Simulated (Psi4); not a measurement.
Input for Psi4:
```
memory 2 GB

molecule {
0 2
  C    -0.01669866   -0.14473260    2.05451619
  C    -0.00572650   -0.05021694    0.70569704
  C     0.00420741    0.03413279   -0.51310411
  C     0.01585773    0.13725248   -1.95067878
  H    -0.94506085   -0.19981979    2.59400011
  H     0.90273351   -0.16585290    2.61141141
  H    -0.00059800    1.18728795   -2.25276024
  H     0.91722312   -0.32377874   -2.35724285
  H    -0.86013765   -0.35645090   -2.37399048
}

set basis cc-pvdz
set reference uks
set scf_type pk
set puream true
set d_convergence 1e-8
set dft_radial_points 99
set dft_spherical_points 590

energy('r2scan')
print_variables()
```

Q: What <S^2> does R2SCAN/cc-pVDZ in Psi4 give?

A: 0.779

Q: Give the total energy at the level R2SCAN/cc-pVDZ.

A: -155.2363 Eh

Q: Estimate the dipole moment that R2SCAN/cc-pVDZ returns for this input.

A: 0.95 D

Q: Give the number of basis functions at the level R2SCAN/cc-pVDZ.

A: 81

Q: What nuclear repulsion energy does R2SCAN/cc-pVDZ give?

A: 94.5882 Eh

These values belong to the state on which the SCF converged, which isn't shown to be the lowest.
